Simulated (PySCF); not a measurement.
**Bond curve of AtF**

Set-up: At cc-pVDZ-PP with ECP60, F cc-pVDZ; scalar-relativistic core potentials (PySCF 2.14). Energies in eV from At + F in their ground configurations at the same level. State: ¹Σ⁺ (singlet), closed shell.

Curves on a restricted Hartree–Fock reference rise too fast on stretching and do not dissociate correctly.

```json
{"R (Å)": "1.764", "RHF-CCSD(T)": "", "r²SCAN0": "-0.790", "PBE0": "-1.051"}
{"R (Å)": "1.846", "RHF-CCSD(T)": "-1.357", "r²SCAN0": "-1.570", "PBE0": "-1.846"}
{"R (Å)": "1.928", "RHF-CCSD(T)": "-1.818", "r²SCAN0": "-1.977", "PBE0": "-2.269"}
{"R (Å)": "1.990", "RHF-CCSD(T)": "-1.989", "r²SCAN0": "-2.108", "PBE0": "-2.411"}
{"R (Å)": "2.051", "RHF-CCSD(T)": "-2.051", "r²SCAN0": "-2.130", "PBE0": "-2.445"}
{"R (Å)": "2.112", "RHF-CCSD(T)": "-2.034", "r²SCAN0": "-2.072", "PBE0": "-2.398"}
{"R (Å)": "2.195", "RHF-CCSD(T)": "-1.926", "r²SCAN0": "-1.907", "PBE0": "-2.247"}
{"R (Å)": "2.297", "RHF-CCSD(T)": "-1.710", "r²SCAN0": "-1.611", "PBE0": "-1.968"}
{"R (Å)": "2.420", "RHF-CCSD(T)": "-1.401", "r²SCAN0": "-1.189", "PBE0": "-1.566"}
{"R (Å)": "2.584", "RHF-CCSD(T)": "", "r²SCAN0": "-0.600", "PBE0": "-1.000"}
```

Task: Put a parabola through the three lowest points of the RHF-CCSD(T) curve and estimate Re, k and ωe (reduced mass 17.42 u; 1 eV/Å² = 0.16022 mdyn/Å; ωe = 1302.8·√(k/μ) cm⁻¹).

Result: Through R = 1.99, 2.051, 2.112 Å the second-order coefficient is 10.6 eV/Å², so Re ≈ 2.068 Å, k ≈ 3.40 mdyn/Å and ωe ≈ 576 cm⁻¹. A polynomial fit of higher order to the unrounded RHF-CCSD(T) energies gives Re = 2.066 Å, k = 3.09 mdyn/Å, ωe = 548 cm⁻¹; anharmonicity and rounding make the difference.

The higher-order fit for each curve: RHF-CCSD(T): Re = 2.066 Å, ωe = 548 cm⁻¹, De = 2.05 eV; r²SCAN0: Re = 2.035 Å, ωe = 597 cm⁻¹, De = 2.13 eV; PBE0: Re = 2.043 Å, ωe = 586 cm⁻¹, De = 2.45 eV.

Correlated steps freeze 5 core orbitals. Correlated levels converge slowly with the basis: in double zeta they bind strong bonds too weakly, by up to about 1 eV, and carry superposition errors of some tenths. Spin–orbit coupling is left out, which matters for elements this heavy, above all for dissociation energies. Where the molecule has an RHF reference, its open-shell atoms are computed with UHF.
